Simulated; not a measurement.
All-electron atom: Pt in [Xe] 4f14 5d9 6s1.

All-electron calculation, Dirac Kohn-Sham, LDA (Slater exchange, VWN5 correlation), spin-unpolarised, spherical densities, finite nucleus; open shells fill j = l - 1/2 first; Fermi nuclear charge, rms radius 5.427 fm. Program: a radial shooting solver on a logarithmic mesh with Libxc functionals.

Energy parts (eV):
part                       energy
total                  -501577.16
kinetic                 573343.79
electron-nucleus      -1261076.03
Hartree                 195591.50
exchange-correlation     -9436.42

Orbitals (lengths in bohr, moments of r in powers of bohr; <r^-3> diverges for s and p1/2):
orbital	occ.	eigenvalue (eV)	<r>	<r^-3>
1s1/2	2	-78208.88	0.01716	-
2s1/2	2	-13731.06	0.07175	-
2p1/2	2	-13168.80	0.05908	-
2p3/2	4	-11441.81	0.06751	19600
3s1/2	2	-3224.633	0.1867	-
3p1/2	2	-2970.640	0.1769	-
3p3/2	4	-2591.110	0.1924	4530
3d3/2	4	-2164.945	0.1676	790.3
3d5/2	6	-2083.063	0.1724	658.9
4s1/2	2	-692.1007	0.4153	-
4p1/2	2	-584.1896	0.4180	-
4p3/2	4	-493.5516	0.4522	1083
4d3/2	4	-316.0311	0.4619	168.7
4d5/2	6	-299.1723	0.4732	137.5
5s1/2	2	-101.8013	0.9526	-
4f5/2	6	-72.1373	0.5126	27.97
4f7/2	8	-68.6794	0.5200	26.59
5p1/2	2	-67.2157	1.034	-
5p3/2	4	-52.1205	1.135	176.6
5d3/2	4	-7.1708	1.651	14.00
6s1/2	1	-5.9553	2.908	-
5d5/2	5	-5.8351	1.742	10.73

The highest occupied level is 5d5/2 at -5.835 eV. Summed over all electrons, <r^2> = 61.34 bohr^2, which gives a Langevin (diamagnetic) susceptibility term of -48.6 x 10^-6 cm^3/mol. The electron density at the nucleus is 1.966e+06 e/bohr^3. The density falls to 0.001 e/bohr^3 at r = 4.35 bohr.

Cost: the run behind this took 0.16 s (wall time) on one thread of Arm Neoverse V2. The host was shared, so the time is rough.
